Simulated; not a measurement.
A made-up structure of CH₅BOSi, closed shell:

```xyz
9
angstrom
C -2.0540 0.8949 -0.2739
B -0.8757 0.1827 -0.4291
O 0.2304 -0.4926 -0.5865
Si 1.6532 -0.6928 0.2637
H -2.9120 0.4761 0.2377
H -2.1708 1.8985 -0.6643
H -2.3947 0.7645 0.7213
H 2.7523 -0.2450 -0.6191
H 1.7773 -2.1354 0.5662
```

It is relaxed with PBE-D4/def2-SVP and then PBE0-D4/def2-TZVP. Atoms count as bonded within 1.22 times the sum of their covalent radii (H–H: 0.88 Å). The end point is not checked to be a true minimum.

Does its bonding change? (A judgement: the text doesn't fix the answer.)

Computed: Yes. Formed: none; broken: H5–H7.

Where it ends: The first stage lowers the energy by 4.90 eV in 10 steps. It ends as CH₅BOSi ([CH3][B][O][SiH2]):
C1  (-2.203, 0.895, -0.111)
B2  (-0.824, 0.265, -0.053)
O3  (0.277, -0.230, 0.010)
Si4  (2.064, -0.850, 0.546)
H5  (-2.961, 0.128, -0.288)
H6  (-2.251, 1.625, -0.922)
H7  (-2.429, 1.401, 0.830)
H8  (2.608, -0.355, -0.789)
H9  (1.724, -2.229, -0.006)
(Å)

Labels in which every atom is bracketed show which atoms are joined, not bond orders.

For scale, one of the runs: PBE0-D4/def2-TZVP relaxation, 160 basis functions, launched by `dft run in.yaml --threads 2 --pin off --events-out ev --progress --plain --max-ram 4352MiB`. The run took about 24 s on 2 CPU threads of an Arm Neoverse V1 (shared host).
